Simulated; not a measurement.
Gas-phase electronic energies from the program, PBE0-D4/def2-TZVP geometries. CCSD(T)/CBS adds triple-zeta CCSD(T) − MP2 to the extrapolated MP2 energy (def2 sets, frozen cores). Double bonds are as drawn, so ΔE can hold a change between cis and trans. DFT in def2-TZVPP. One conformer a species, not always the lowest. Close contacts that the SMILES don't draw, and that count in the energies: Cl···Al 2.57 Å in `O[Si](F)([AlH2])CCl`.

Reaction (cleavage of the Al–Si bond): `O[Si](F)([AlH2])CCl` + `F/C=C\S` → `F/C=C/[S][AlH2]` + `O[SiH](F)CCl`

`O[Si](F)([AlH2])CCl`:

Cartesian coordinates in Å:
```
O -1.740 0.072 -1.372
Si -0.253 0.328 -0.734
F 0.704 0.786 -1.949
Al 0.041 1.408 1.454
C 0.528 -1.330 -0.141
Cl 1.256 -0.858 1.457
H -1.809 -0.215 -2.286
H 1.208 2.460 1.680
H -1.088 1.193 2.551
H 1.346 -1.726 -0.742
H -0.191 -2.118 0.081
```

`F/C=C\S`:

```xyz
7

F    -0.208   -1.069    1.267
C     0.650   -0.465    0.434
C     0.245    0.391   -0.490
S    -1.388    0.898   -0.819
H     1.680   -0.751    0.603
H     0.993    0.842   -1.128
H    -1.972    0.154    0.133
```

`F/C=C/[S][AlH2]`:

Z-matrix (Å, degrees):
```
C
C 1 1.343
Al 1 2.307 2 89.0
S 1 1.769 2 122.3 3 58.7
H 1 1.087 2 118.2 3 -118.7
F 2 1.328 1 121.2 3 118.9
H 2 1.085 1 125.1 3 -64.8
H 3 1.579 1 102.7 2 -115.5
H 3 1.580 1 118.9 2 25.9
```

`O[SiH](F)CCl`:

Cartesian coordinates in Å:
```
O -0.843 0.507 -1.557
Si 0.449 0.461 -0.572
F 1.599 -0.471 -1.164
C -0.015 -0.251 1.099
Cl -0.981 -1.736 0.845
H -1.421 -0.260 -1.548
H 0.981 1.833 -0.474
H -0.627 0.441 1.679
H 0.858 -0.524 1.692
```

```
       level  ΔE (kJ/mol)
      r2SCAN       -103.2
HF/CBS(def2)       -108.5
```

Task: What does CCSD(T)/CBS give? (Estimate.)

Result: The calculation gave: -101.4 kJ/mol. The listed levels differ from it by -1.8, -7.1 kJ/mol.

Largest T1 diagnostic among the species: 0.013.

From PBE to PBE0 (25 % exact exchange), in def2-TZVPP and without D4, ΔE moves by −7.8 kJ/mol.

CCSD(T)/CBS has its own doubt, a few kJ/mol and more with outer-core shells, so smaller differences from it don't rank the levels.

Wall-clock times of runs on species here (7 to 11 atoms): PBE0-D4/def2-TZVPP single point (4 runs), 1.9 to 6 s each; PBE0-D4/def2-TZVP relaxation (4 runs), 15 to 56 s each; CCSD(T)/def2-TZVPP single point (4 runs), 35 s to 7 min each; PBE0-D4/def2-TZVP vibrational analysis (3 runs), 62 s to 4.8 min each. They ran on 2 to 4 threads of Arm Neoverse V1 or Arm Neoverse V2 (where recorded). Some hosts were shared, so the times are rough. The program was a development build.
